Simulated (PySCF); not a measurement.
PySCF input:

```python
from pyscf import gto, scf, dft

mol = gto.M(
    atom='''
    F    -1.17643994   -0.00568529   -0.08249748
    B     0.14184000    0.35971988    0.20792032
    O     1.23484493   -0.21842897   -0.03714054
    ''',
    basis='def2-tzvpd',
    charge=-1,
    spin=1,
    verbose=4,
)

mf = dft.UKS(mol, xc='pw6b95').density_fit(auxbasis='def2-universal-jkfit')
mf.grids.level = 3
mf.conv_tol = 1e-9
mf.max_cycle = 100
mf.max_memory = 1500
mf.kernel()
if not mf.converged:
    mf = mf.newton()
    mf.kernel(mf.make_rdm1())
for _ in range(2):
    mo, _, stable, _ = mf.stability(return_status=True)
    if stable:
        break
    mf.kernel(mf.make_rdm1(mo, mf.mo_occ))
mf.analyze()
```

Task: What final total energy does it print?

Result: -200.31160 Eh (PW6B95/def2-TZVPD).
